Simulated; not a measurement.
Calculated with an electronic-structure code (gas phase, PBE0-D4/def2-TZVP geometries, no zero-point term in ΔE). CCSD(T)/CBS is the MP2 limit (def2-TZVPP, def2-QZVPP) plus CCSD(T) − MP2 in def2-TZVPP, frozen cores. This one scheme is used for every species. Functionals use def2-TZVPP. One conformer a species, not always the lowest.

`C=N[SiH2][SiH2]O` + H₂S → `C=N[SiH2]S` + `O[SiH3]`  (cleavage of the Si–Si bond)

| level | ΔE (kJ/mol) |
| --- | --- |
| r2SCAN-D4 | -64.7 |
| PBE0 | -62.1 |

(1) What does CCSD(T)/CBS give? (Estimate.)

Largest T1 diagnostic among the species: 0.013.

Answers

(1) The program gave: -69.0 kJ/mol. The listed levels differ from it by 4.3, 6.9 kJ/mol.

At CCSD(T), def2-SVP lies +8.5 kJ/mol from the extrapolated value and def2-TZVPP +1.8 kJ/mol. From BLYP to BHLYP (50 % exact exchange), in def2-TZVPP and without D4, ΔE moves by −10.2 kJ/mol.

CCSD(T)/CBS has its own doubt, a few kJ/mol and more with outer-core shells, so smaller differences from it don't rank the levels.

Wall times of runs on species here: PBE0-D4/def2-TZVP vibrational analysis (4 runs), 2.9 s to 3 min each. They ran on 2 to 4 threads of Arm Neoverse V1 or Intel Xeon Platinum 8488C (where recorded). Some shared hosts; development build.
